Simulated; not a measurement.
Results of a calculation; reference values are marked as such.
Species: Ac XLVIII. Configuration: [Kr] 4d6.

Code: a radial shooting solver on a logarithmic mesh with Libxc functionals. Model: scalar-relativistic Kohn-Sham, BLYP, spin-polarised, spherical densities, finite nucleus; open shells are filled with parallel spins first (spin-orbit coupling, left out, can overturn this in heavy ions); Fermi nuclear charge, rms radius 5.6697 fm.

Energy parts (eV):
part                       energy
total                  -658134.08
kinetic                 769526.68
electron-nucleus      -1557809.68
Hartree                 139766.22
exchange-correlation     -9617.30

Orbitals (lengths in bohr, moments of r in powers of bohr; r(max) is where P^2 peaks):
orbital,occ.,eigenvalue (eV),<r>,<1/r>,r(max)
1s up,1,-109269.9,0.01433,115.7,0.008618
1s down,1,-109269.8,0.01433,115.7,0.008618
2s up,1,-22029.27,0.06020,27.25,0.05080
2s down,1,-22023.66,0.06019,27.26,0.05080
2p up,3,-18874.59,0.05560,23.16,0.04302
2p down,3,-18869.81,0.05560,23.16,0.04302
3s up,1,-7145.029,0.1540,10.17,0.1430
3s down,1,-7142.209,0.1540,10.17,0.1430
3p up,3,-6256.548,0.1569,9.014,0.1447
3p down,3,-6253.417,0.1569,9.016,0.1447
3d up,5,-5461.869,0.1422,8.390,0.1179
3d down,5,-5457.152,0.1421,8.389,0.1180
4s up,1,-3203.936,0.3132,4.814,0.3068
4s down,1,-3190.663,0.3133,4.813,0.3067
4p up,3,-2882.010,0.3276,4.367,0.3213
4p down,3,-2868.971,0.3279,4.363,0.3212
4d up,5,-2568.072,0.3265,4.065,0.3163
4d down,1,-2554.989,0.3268,4.063,0.3163

The highest occupied level is 4d down at -2555.0 eV. The spin density at the nucleus is -96.63 e/bohr^3 (1s -10.70, 2s -96.50, 3s -2.43, 4s 12.99). Spin moment in Bohr magnetons: 4. Summed over all electrons, <r^2> = 2.175 bohr^2, which gives a Langevin (diamagnetic) susceptibility term of -1.72 x 10^-6 cm^3/mol. The electron density at the nucleus is 5.312e+06 e/bohr^3 (large components only). The density falls to 0.001 e/bohr^3 at r = 0.91 bohr.

The run behind this needed 0.18 s (wall time) on one thread (processor not recorded).
